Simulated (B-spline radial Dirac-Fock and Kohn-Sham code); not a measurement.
## Lα1 (L3-M5) energies across the elements Th to Lr

These are calculated numbers from a B-spline atomic structure program; the model is Dirac-Fock energy differences between relaxed states, corrected for Breit and QED terms. Free neutral atoms. Correlation energy is missing from these numbers.

The screening constant σ is defined by E = 0.1389·Ry·(Z − σ)², the hydrogen-like form of Moseley's law.

```tsv
Z	element	computed (eV)	tabulated (eV)	√E	σ
90	Th	12965.7	12968.0	113.87	7.17
91	Pa	13287.3	13291.0	115.27	7.15
92	U	13612.8	13618.0	116.67	7.13
93	Np	13942.5	13946.0	118.08	7.10
94	Pu	14277.0	14282.0	119.49	7.08
95	Am	?	?	?	?
96	Cm	14957.7	14961.0	122.30	7.03
97	Bk	15305.0	15308.0	123.71	7.00
98	Cf	15656.4	15660.0	125.13	6.98
99	Es	16012.1	16016.0	126.54	6.95
100	Fm	16372.2	16377.0	127.95	6.92
101	Md	16736.7	16741.0	129.37	6.89
102	No	17105.5	17110.0	130.79	6.86
103	Lr	17478.4	17483.0	132.21	6.83
```

Question: Estimate the missing row, Am.

Answer: Computed 14615.3 eV, tabulated 14620.0 eV, √E = 120.89, σ = 7.06.

Tabulated energies: xraylib 4.2 line table, elements in their standard states.
